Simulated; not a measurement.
Consider the formal hydrolysis of a C–C bond: `CC1BC1` + H₂O → `OC1BC1` + CH₄.

Calculated with an electronic-structure code (gas phase, PBE0-D4/def2-TZVP geometries, no zero-point term in ΔE). CCSD(T)/CBS adds triple-zeta CCSD(T) − MP2 to the extrapolated MP2 energy (def2 sets, frozen cores). This one scheme is used for every species. DFT in def2-TZVPP. B3LYP here is the variant with VWN-RPA as its local correlation; programs differ in this. One conformer a species, not always the lowest.

Question: Is it downhill or uphill in electronic energy at CCSD(T)/CBS, and by how much? (Estimate.)

Answer: Computed: Uphill: ΔE = +54.5 kJ/mol.

Question: What do these levels give: B3LYP-D4, CAM-B3LYP-D4, B2PLYP, PBE, r2SCAN0, LC-ωPBE, MP2/def2-SVP, CCSD(T)/def2-SVP, HF/def2-TZVPP, MP2/def2-TZVPP, HF/CBS(def2), CCSD/CBS(def2)? (An estimate is asked.)

Answer: The calculation gave: B3LYP-D4 42.1, CAM-B3LYP-D4 41.5, B2PLYP 44.6, PBE 40.4, r2SCAN0 46.8, LC-ωPBE 46.1, MP2/def2-SVP 44.6, CCSD(T)/def2-SVP 38.4, HF/def2-TZVPP 42.2, MP2/def2-TZVPP 57.4, HF/CBS(def2) 43.0, CCSD/CBS(def2) 54.5 kJ/mol.

Largest T1 diagnostic among the species: 0.011.

The D4 term adds +3.7 kJ/mol with B3LYP and +2.1 kJ/mol with PBE0; it sums over pairs of atoms, weighted by their polarisabilities, and B3LYP, whose exchange is more repulsive, gets the larger term. Leaving LDA and LC-ωPBE aside and taking each functional with its dispersion term where it has one, the values, not all of them listed here, spread over 13.5 kJ/mol, from BLYP-D4 to PBE-QIDH.

Wall-clock times of runs on species here (3 to 11 atoms): BLYP-D4/def2-TZVPP single point (4 runs), 0.2 to 5 s each; CAM-B3LYP-D4/def2-TZVPP single point (4 runs), 0.25 to 6.5 s each; LC-wPBE/def2-TZVPP single point (2 runs), 2.5 to 5.5 s each; PBE0-D4/def2-TZVP vibrational analysis (4 runs), 0.8 s to 4 min each. They ran on 2 threads of Arm Neoverse N1 or Arm Neoverse V1 (where recorded). Some hosts were shared, and the program was a development build.
